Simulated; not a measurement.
Several starts with the same atoms were relaxed. Hf(OH)3, drawn as [OH][Hf]([OH])[OH]. Multiplicity 2 throughout.

Start A (the flat drawing misplaces the last H, bridging Hf and its O; it returns to that O on relaxation):

```xyz
7

Hf    -0.1113     0.3290     0.0000
O      1.7418     0.4878     0.0000
H      2.2940    -0.3037     0.0000
O     -0.2767    -1.5236     0.0000
H     -1.1511    -1.9294     0.0000
O     -0.5895     2.1264     0.0000
H     -1.9070     0.8136     0.0000
```
Charge 0, spin multiplicity 2.

The numbers are results of PBE0/def2-TZVP with def2 ECPs, unrestricted, not measurements.

```tsv
	start	first stationary point	final structure	point group	ΔE (kcal/mol)
A	flat 2D drawing taken as the geometry	minimum	Hf(OH)3 (bonds: 3 Hf–O, 3 H–O)	C3h	0.0
B	torsions set: O2-Hf1-O4-H5 = 90 deg, O4-Hf1-O2-H3 = 60 deg	minimum	Hf(OH)3 (bonds: 3 Hf–O, 3 H–O)	C3h	0.0
C	torsions set: O2-Hf1-O4-H5 = 120 deg, O4-Hf1-O2-H3 = 0 deg	minimum	Hf(OH)3 (bonds: 3 Hf–O, 3 H–O)	C3h	0.0
D	torsions set: O2-Hf1-O4-H5 = -60 deg, O4-Hf1-O2-H3 = 60 deg	minimum	Hf(OH)3 (bonds: 3 Hf–O, 3 H–O)	C3h	0.0
E	torsions set: O2-Hf1-O4-H5 = 60 deg, O4-Hf1-O2-H3 = 180 deg	minimum	Hf(OH)3 (bonds: 3 Hf–O, 3 H–O)	C3h	0.0
```

ΔE is the electronic energy of the final structure above the lowest one found. Bonds are judged by distance (1.2 times the sum of covalent radii, 1.32 for bridging hydrogen, 1.5 where pieces are held stiffly; atoms across a flat four-ring of two O, N, S or halogen bridges, and doubly bridged s-block atoms, are not joined). An optimiser finds the nearest stationary point, so a lower structure may exist.
Spin–orbit coupling is left out, which matters for heavy atoms. The multiplicity was held at 2; other spin states were not compared, and one may lie lower.
